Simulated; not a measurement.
A geometry optimisation was started from the structure below. C2H8NSi (charge +1), drawn as [CH2+]CN[SiH3].

```xyz
12

N      0.0887     0.6416     0.3770
C     -0.6474    -0.4735    -0.2209
C     -2.1201    -0.2232    -0.1345
Si     1.8510     0.2859     0.3493
H     -0.0498     1.4848    -0.2269
H     -0.3702    -0.5975    -1.2919
H     -0.4297    -1.4169     0.3267
H     -2.5097     0.6812     0.3229
H     -2.8150    -0.9557    -0.5314
H      2.1253    -0.9147     1.1532
H      2.5876     1.4267     0.9130
H      2.2892     0.0613    -1.0366
```
Charge +1, spin multiplicity 1.

Method: PBE-D3(BJ)/def2-TZVP, restricted.

After 27 energy evaluations the energy has fallen by 79.7 kcal/mol and it rearranges, SMILES C/C=[NH+]/[SiH3]. Against the intended bonding: No longer counted as bonds: C2–H6 (1.11 → 2.10 Å). Newly counted as bonds: C3–H6 (2.13 → 1.10 Å). The end point (Cs): minimum.

Final geometry:
```xyz
12

N      0.3293     0.4804    -0.0212
C     -0.5620    -0.4592    -0.0360
C     -1.9733    -0.2787    -0.3913
Si     2.1198     0.3082     0.4186
H     -0.0122     1.4142    -0.2845
H     -2.2222    -0.9584    -1.2254
H     -0.2130    -1.4617     0.2426
H     -2.2329     0.7532    -0.6567
H     -2.6007    -0.6224     0.4501
H      2.2333    -1.1368     0.7335
H      2.2975     1.2190     1.5756
H      2.8364     0.7423    -0.8053
```

Another start of this set ends 6.08 kcal/mol lower at this level (CC[SiH]=[NH2+]; C1). Bonds are judged by distance (1.2 times the sum of covalent radii, 1.32 for bridging hydrogen, 1.5 where pieces are held stiffly; atoms across a flat four-ring of two O, N, S or halogen bridges, and doubly bridged s-block atoms, are not joined).
